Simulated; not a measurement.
Computed with an electronic-structure code on PBE0-D4/def2-TZVP structures; ΔE is electronic, products minus reactants. CCSD(T)/CBS adds triple-zeta CCSD(T) − MP2 to the extrapolated MP2 energy (def2 sets, frozen cores). DFT in def2-TZVPP. Each species was taken in one conformer, which may not be the lowest.

Reaction (redistribution): `CN([SiH3])[SiH2]O` + `BNCC` → `CN([SiH3])[SiH3]` + `BNC(C)O`

`CN([SiH3])[SiH2]O`:

```xyz
14

C     0.913   -1.108    0.628
N    -0.124   -0.178    0.190
Si   -1.532   -0.890   -0.520
Si    0.191    1.512    0.218
O     0.970    2.123   -1.099
H     1.642   -0.599    1.266
H     1.456   -1.555   -0.213
H     0.484   -1.924    1.219
H    -2.168   -1.825    0.451
H    -2.474    0.195   -0.887
H    -1.191   -1.686   -1.733
H    -1.102    2.226    0.241
H     1.028    1.754    1.425
H     1.909    1.957   -1.188
```

`BNCC`:

```xyz
12

B     0.142    1.872    0.714
N     0.162    0.491    0.779
C    -0.604   -0.433   -0.030
C     0.273   -1.322   -0.893
H     0.852    2.497    1.449
H    -0.586    2.405   -0.075
H     0.779    0.036    1.436
H    -1.274    0.161   -0.655
H    -1.237   -1.055    0.615
H     0.955   -1.918   -0.279
H    -0.335   -2.013   -1.481
H     0.875   -0.721   -1.578
```

`CN([SiH3])[SiH3]`:

Cartesian coordinates in Å:
```
C 0.484 -0.736 1.221
N 0.084 -0.009 0.017
Si -0.252 1.673 0.199
Si -0.213 -0.951 -1.398
H 1.105 -1.600 0.964
H 1.082 -0.098 1.879
H -0.376 -1.099 1.795
H -0.522 2.249 -1.141
H 0.917 2.347 0.830
H -1.427 1.925 1.083
H 0.978 -1.794 -1.692
H -0.489 -0.031 -2.528
H -1.370 -1.878 -1.230
```

`BNC(C)O`:

```xyz
13

B    -0.566   -1.914   -0.524
N    -0.538   -0.528   -0.518
C     0.481    0.310    0.068
C    -0.094    1.312    1.042
O     1.157    1.050   -0.923
H    -1.478   -2.476   -1.055
H     0.331   -2.508    0.004
H    -1.276    0.001   -0.961
H     1.172   -0.368    0.585
H     0.702    1.931    1.455
H    -0.805    1.966    0.529
H    -0.608    0.798    1.855
H     1.522    0.426   -1.557
```

```
            species  PBE0-D4 energy (Eh)
`CN([SiH3])[SiH2]O`           -752.22153
             `BNCC`           -160.52050
 `CN([SiH3])[SiH3]`           -676.97824
          `BNC(C)O`           -235.70653
```

(1) Work out ΔE.

Largest T1 diagnostic among the species: 0.012.

Answers

(1) ΔE = (-676.97824) + (-235.70653) − (-752.22153) − (-160.52050) = 0.05726 Eh = +150.3 kJ/mol. CCSD(T)/CBS gives +158.2 kJ/mol.

Wall times of runs on species here (12 to 14 atoms): PBE0-D4/def2-TZVPP single point (4 runs), 2.2 to 10 s each on 2 to 4 threads, plus one NVIDIA H100 GPU for one of the runs; PBE0-D4/def2-TZVP relaxation (4 runs), 24 s to 1.9 min each on 2 to 4 threads, plus one NVIDIA H100 GPU for one of the runs; CCSD(T)/def2-TZVPP single point (4 runs), 11 s to 2.5 min each on 2 to 4 threads, plus one NVIDIA H100 GPU for one of the runs; PBE0-D4/def2-TZVP vibrational analysis (2 runs), 2.6 to 2.9 min each on 2 to 4 threads. They ran on various AMD EPYC, Arm Neoverse and Intel Xeon processors (where recorded). Some hosts and some GPUs were shared with other jobs. The program was a development build.
